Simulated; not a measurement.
## Ligand exchange: C2H4AlCl + BH(CH3)F → C2H4AlF + BH(CH3)Cl

Species: C2H4AlCl `C=[CH][AlH][Cl]`, singlet; BH(CH3)F, singlet; C2H4AlF `C=[CH][AlH][F]`, singlet; BH(CH3)Cl, singlet. The partners trade Cl for F: Al–Cl and B–F bonds give way to Al–F and B–Cl.

Shapes, held fixed at every level: PBE0-D4/def2-TZVP. Flexible molecules stand in one conformer, not always the lowest. Programs: an electronic-structure code. The zero-point and thermal change to 298 K, harmonic and unscaled (PBE0-D4/def2-TZVP), is -1.6 kJ/mol.

```json
{"level": "SPW92/def2-TZVPP", "kind": "LDA", "ΔH(298 K) (kJ/mol)": "+27.2", "less CCSD(T)/CBS estimate": "+2.2", "core time (sum over the molecules)": "8.3 s"}
{"level": "wB97X-V/def2-TZVPP", "kind": "range-separated hybrid", "ΔH(298 K) (kJ/mol)": "+28.7", "less CCSD(T)/CBS estimate": "+3.7", "core time (sum over the molecules)": "43 s"}
{"level": "B2PLYP/def2-TZVPP", "kind": "double hybrid", "ΔH(298 K) (kJ/mol)": "+25.9", "less CCSD(T)/CBS estimate": "+0.9", "core time (sum over the molecules)": "28 s"}
{"level": "MP2/def2-SVP", "kind": "perturbation theory", "ΔH(298 K) (kJ/mol)": "+31.7", "less CCSD(T)/CBS estimate": "+6.7", "core time (sum over the molecules)": "–"}
{"level": "MP2/def2-TZVPP", "kind": "perturbation theory", "ΔH(298 K) (kJ/mol)": "+23.2", "less CCSD(T)/CBS estimate": "-1.8", "core time (sum over the molecules)": "–"}
{"level": "CCSD(T)/def2-SVP", "kind": "coupled cluster or CI", "ΔH(298 K) (kJ/mol)": "+33.6", "less CCSD(T)/CBS estimate": "+8.6", "core time (sum over the molecules)": "13 s"}
{"level": "CCSD(T)/CBS estimate", "kind": "coupled cluster or CI", "ΔH(298 K) (kJ/mol)": "+25.0", "less CCSD(T)/CBS estimate": "0.0", "core time (sum over the molecules)": "4.5 min"}
```

The highest level, CCSD(T)/CBS estimate, gives ΔH(298 K) = +25.0 kJ/mol; the levels span +23.2 to +33.6. The column of differences is taken from that level and isn't an error. No measured value is set beside it here. The CBS estimate extrapolates MP2 from def2-TZVPP and def2-QZVPP and adds CCSD(T) − MP2 in the triple-zeta set, cores frozen. Core time is wall time times threads, on shared x86 and Arm servers, and rough.

Run times: 24 of the runs behind this (inputs of 7 to 8 atoms) took 0.7 s to 2.1 min of wall time each (median 4 s), on 2 threads of AMD EPYC 7R13 (where recorded). For example: CCSD(T)/def2-SVP single point (4 runs), 1.1 to 2.5 s each; wB97X-V/def2-TZVPP single point (4 runs), 3.9 to 8.5 s each; CCSD(T)/def2-TZVPP single point (4 runs), 12 to 41 s each; PBE0-D4/def2-TZVP vibrational analysis (4 runs), 48 s to 2.1 min each. The times give a sense of scale, and aren't a controlled comparison. Some hosts were shared, and the program was a development build.
